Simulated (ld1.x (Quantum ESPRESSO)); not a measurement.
## Ti (Z = 22) PAW: all-electron and pseudo phase curves

ld1.x (Quantum ESPRESSO) 7.5 input, shortened:

```
&input
   title='Ti', zed=22., rel=1, dft='PBE', iswitch=3,
   config='[Ar] 3d2 4s2 4p0 4f-2'
 /
 &inputp
   pseudotype=3, lpaw=.true., tm=.true., lloc=-1, rcloc=1.55,
   nlcc=.true., new_core_ps=.true.,
   which_augfun='PSQ', rmatch_augfun_nc=.true.
 /
8
3S  1  0   2.00   0.00  1.35  1.55  0.0
4S  2  0   2.00   0.00  1.35  1.55  0.0
3P  2  1   6.00   0.00  1.85  2.25  0.0
4P  3  1   0.00   0.00  1.85  2.25  0.0
3D  3  2   2.00   0.00  1.40  1.80  0.0
3D  3  2   0.00   0.40  1.40  1.80  0.0
4F  4  3  -2.00   0.10  1.70  1.90  0.0
4F  4  3  -2.00   1.15  1.70  1.90  0.0
 &test
   configts(1)='3s2 3p6 3d2 4s2 4p0'
 /
```

The phase is arctan(r·u′/u) with u = r·R(r), unwrapped; energies in Ry, scanned from -7 to 5 Ry. A pole is an energy at which the radial function vanishes at the test radius. The pseudo phase is shifted by a multiple of π to meet the all-electron one at the reference energy, and phase errors are pseudo minus all-electron; the curves can meet again beyond the range given. Levels narrower than the energy grid can be missing from the lists of poles.

```
channel  radius (bohr)  reference energy (Ry)  poles, all-electron       poles, pseudo  unbroken range about the reference energy with phases within 0.05 rad  phase error 1 Ry above the reference energy (rad)
      s           2.44                  -0.33          -4.55, 3.22         -4.55, 3.24                                                        the whole range                                             +0.001
      p           2.44                  -0.11          -2.75, 4.20  -2.74, -0.30, 1.10                                                            -0.2 to 0.0                                             -1.459
      d           2.44                  -0.31                 0.07                0.07                                                        the whole range                                             -0.000
      f           2.44                   0.10                 none                none                                                        the whole range                                             +0.000
```

The ghost test of this file was not conclusive. Its overlap operator is not positive definite in a basis up to 400 Ry (lowest eigenvalue p -75.81), so the file is unfit for use: the generalised eigenproblem breaks down once the basis is large enough, and its test numbers describe a broken file.

Phases in the p channel:

```
E (Ry)  all-electron  pseudo
 -7.00         1.405   4.556
 -6.74         1.402   4.553
 -6.48         1.398   4.550
 -6.22         1.393   4.547
 -5.96         1.389   4.543
 -5.70         1.383   4.539
 -5.44         1.377   4.534
 -5.18         1.371   4.529
 -4.92         1.363   4.523
 -4.66         1.355   4.516
 -4.40         1.344   4.508
 -4.14         1.331   4.498
 -3.88         1.314   4.484
 -3.62         1.287   4.462
 -3.36         1.236   4.419
 -3.10         1.047   4.258
 -2.84        -1.375   1.768
 -2.58        -1.692   1.473
 -2.32        -1.759   1.416
 -2.06        -1.797   1.387
 -1.80        -1.826   1.365
 -1.54        -1.855   1.345
 -1.28        -1.886   1.325
 -1.02        -1.921   1.301
 -0.76        -1.963   1.273
 -0.50        -2.018   1.246
 -0.24        -2.091  -2.206
  0.02        -2.195  -2.229
  0.28        -2.352  -2.835
  0.54        -2.602  -4.131
  0.80        -2.992  -4.555
  1.06        -3.475  -4.698
  1.32        -3.877  -4.771
  1.58        -4.138  -4.817
  1.84        -4.301  -4.851
  2.10        -4.408  -4.878
  2.36        -4.484  -4.903
  2.62        -4.539  -4.926
  2.88        -4.582  -4.949
  3.14        -4.616  -4.972
  3.40        -4.645  -4.996
  3.66        -4.670  -5.022
  3.92        -4.691  -5.051
  4.18        -4.711  -5.084
  4.44        -4.729  -5.121
  4.70        -4.746  -5.164
  4.96        -4.763  -5.216
```

Run time: the run behind this took 1.5 s of wall time on one thread (processor not recorded).
